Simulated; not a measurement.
Species: the einsteinium ion Es96+. Configuration: [He] 2s1. Calculated with a radial shooting solver on a logarithmic mesh with Libxc functionals: Dirac Kohn-Sham, PBE, spin-unpolarised, spherical densities, point nucleus.

Normalised radial functions P(r) = r R(r) (large component), r in bohr:

```
   r/bohr * 2s1/2 (the largest magnitude, 4.56, reaches the edge; | marks zero)
  0.00117                             |         *
 0.001287                             |         *
 0.001406                             |          *
 0.001547                             |          *
  0.00169                             |           *
  0.00186                             |           *
 0.002048                             |            *
 0.002236                             |            *
 0.002461                             |             *
 0.002688                             |             *
 0.002958                             |             *
  0.00323                             |              *
 0.003556                             |              *
 0.003914                             |              *
 0.004274                             |              *
 0.004705                             |              *
 0.005138                             |              *
 0.005656                             |              *
 0.006176                             |              *
 0.006798                             |             *
 0.007483                             |            *
 0.008171                             |           *
 0.008995                             |          *
 0.009822                             |        *
  0.01081                             |      *
  0.01181                             |    *
    0.013                             |  *
  0.01431                             *
  0.01562                           * |
   0.0172                        *    |
  0.01878                     *       |
  0.02067                 *           |
  0.02257               *             |
  0.02484           *                 |
  0.02735         *                   |
  0.02986      *                      |
  0.03287    *                        |
   0.0359   *                         |
  0.03951  *                          |
  0.04315  *                          |
   0.0475   *                         |
  0.05228    *                        |
  0.05709      *                      |
  0.06284        *                    |
  0.06862           *                 |
  0.07554              *              |
  0.08249                *            |
   0.0908                   *         |
  0.09995                      *      |
   0.1091                        *    |
   0.1201                          *  |
   0.1312                           * |
   0.1444                            *|
   0.1577                            *|
   0.1736                             *
```

2s1/2: eigenvalue -39407 eV, 1 radial node at r = 0.0145 bohr, <r> = 0.0483 bohr, 90 % of the charge inside 0.0768 bohr.

Timing: the calculation behind this needed 0.04 s of wall time on one thread (processor not recorded).
